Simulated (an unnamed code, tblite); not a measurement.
Cost and result up the ladder for closo-1,2-C2B6 (C₂H₈B₆) (16 atoms). The state is a singlet with charge 0. Geometry: PBE-D4/def2-SVP.

Cartesian coordinates in Å:
```
C 1.251 0.295 0.511
C 0.205 1.295 0.441
B -0.576 -0.692 -1.288
B -1.084 -1.119 0.203
B 0.591 0.543 -1.063
B -0.218 -0.136 1.307
B 0.715 -1.089 -0.068
B -1.110 0.657 -0.191
H 2.250 0.504 0.912
H 0.344 2.327 0.783
H -0.892 -1.100 -2.379
H -1.894 -1.940 0.559
H 1.245 1.171 -1.857
H -0.245 -0.079 2.511
H 1.486 -2.019 -0.071
H -2.069 1.382 -0.311
```

The unnamed code on 4 threads of Intel Xeon on a shared host; xTB runs through tblite. Times are rough, summed over both states, and most runs start from the orbitals of an earlier one. PBE0-D4/def2-TZVP serves as the yardstick here, not as an exact answer. Differences are given only for rows in sets of like size (and for xTB, whose basis is part of the method), since another set adds its own error. The other state is a doublet.

The xTB rows come from tblite. LC-ωPBE has ω = 0.4 bohr⁻¹. Correlated methods freeze 8 core orbitals. The rows differ in basis, and correlated rows in double-zeta sets carry the largest basis error.

Correlated methods converge slowly with the basis, most of all in double-zeta sets.

Raw xTB energies of ions are shifted by several eV.

```csv
level,functions,wall time
GFN2-xTB,40,-
GFN1-xTB,48,-
PBE-D4/def2-TZVP,296,31 s
PBE0-D4/def2-TZVP,296,47 s
LC-ωPBE/def2-TZVP,296,55 s
CCSD(T)/def2-SVP,152,4 min
```

Q: Estimate what each level gives for the vertical IE (eV).

A: 
```tsv
level	vertical IE (eV)	difference from PBE0-D4/def2-TZVP (eV)
GFN2-xTB	12.07	2.69
GFN1-xTB	13.56	4.18
PBE-D4/def2-TZVP	9.25	-0.13
PBE0-D4/def2-TZVP	9.38	0.00
LC-ωPBE/def2-TZVP	9.56	0.18
CCSD(T)/def2-SVP	9.33	–
```
